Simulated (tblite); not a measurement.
Run record: nudged-elastic-band run, `NC(=O)C1=CCC=CC1`.

Computed with GFN2-xTB (tblite), gas phase: nudged elastic band of 9 images (0 to 8), spring 0.2 eV/Å², climbing image at the end, force threshold 0.05 eV/Å. No saddle search or frequency run followed, so the top image need not be a first-order saddle, and its height can exceed the method's true barrier by a kcal/mol or more. The command runs a driver script over a list of jobs; the input below is this job's line of settings and its coordinates in Å. «atoms» counts from 0 and names the dihedral (N1–C2–C4–C9 when counted from 1); «turn» is the rotation in degrees that makes the guess of the end point.

Command:
```bash
OMP_NUM_THREADS=1 python probes_run.py task.json out
```

Input:
```
{"job": {"kind": "neb", "xc": "GFN2-xTB", "basis": "xTB", "atoms": [0, 1, 3, 8], "turn": 180}, "charge": 0, "multiplicity": 1}
N      2.843053    -0.385947     0.227207
C      1.949382     0.624405     0.384951
O      2.316107     1.734456     0.718386
C      0.520657     0.289244     0.132137
C     -0.374776     1.265075     0.270169
C     -1.840237     1.109177     0.059425
C     -2.217872    -0.287054    -0.320686
C     -1.342430    -1.265348    -0.459480
C      0.135527    -1.110135    -0.260135
H      3.815015    -0.178347     0.383015
H      2.588233    -1.309204    -0.068263
H     -0.021252     2.246461     0.556917
H     -2.370958     1.400003     0.974251
H     -2.172246     1.809017    -0.717305
H     -3.272499    -0.465988    -0.478765
H     -1.667694    -2.259760    -0.734813
H      0.460348    -1.818049     0.513509
H      0.642883    -1.391688    -1.192174
```

Output:
```
image   E - E0 / eV
  0      -0.0000
  1       0.0225
  2       0.0675
  3       0.1010
  4       0.1031
  5       0.0622
  6       0.0212
  7       0.0238
  8       0.0378
```

Q: Read off the barriers.

A: The highest image is 4: 0.103 eV (2.38 kcal/mol) above the start and 0.065 eV (1.51 kcal/mol) above the end. The band met its force threshold.

Q: Which dihedral does each image have?

A: 0: 1°, 1: 22°, 2: 45°, 3: 69°, 4: 92°, 5: 118°, 6: 140°, 7: 161°, 8: -179°.

Q: Give the geometry of the highest image and of the end point.

A: 
Image 4:
```
atom  x, y, z in Å
N1      2.815    0.290   -0.291
C2      1.944    0.207    0.745
O3      2.305    0.216    1.899
C4      0.510    0.087    0.319
C5     -0.231    1.168    0.130
C6     -1.678    1.132   -0.245
C7     -2.197   -0.264   -0.385
C8     -1.460   -1.344   -0.199
C9     -0.012   -1.314    0.177
H10     3.796    0.406   -0.094
H11     2.506    0.313   -1.246
H12     0.202    2.151    0.258
H13    -2.262    1.666    0.515
H14    -1.828    1.679   -1.184
H15    -3.242   -0.353   -0.650
H16    -1.892   -2.330   -0.308
H17     0.136   -1.851    1.122
H18     0.579   -1.852   -0.576
```

Image 8:
```
atom  x, y, z in Å
N1      2.760    0.958    0.173
C2      2.035   -0.177    0.339
O3      2.575   -1.215    0.670
C4      0.564   -0.098    0.102
C5     -0.086    0.994   -0.292
C6     -1.561    1.055   -0.524
C7     -2.248   -0.248   -0.262
C8     -1.612   -1.337    0.127
C9     -0.138   -1.403    0.350
H10     3.751    0.906    0.336
H11     2.359    1.840   -0.084
H12     0.428    1.929   -0.475
H13    -1.993    1.837    0.114
H14    -1.750    1.371   -1.559
H15    -3.319   -0.252   -0.409
H16    -2.153   -2.257    0.303
H17     0.073   -1.729    1.375
H18     0.306   -2.169   -0.296
```

Q: Estimate the wall time. Hardware: one thread of an AMD EPYC, no GPU (shared host). And the peak memory of the process?

A: About 8.5 s, with 0.19 GiB resident at the peak, the Python interpreter and its libraries included.
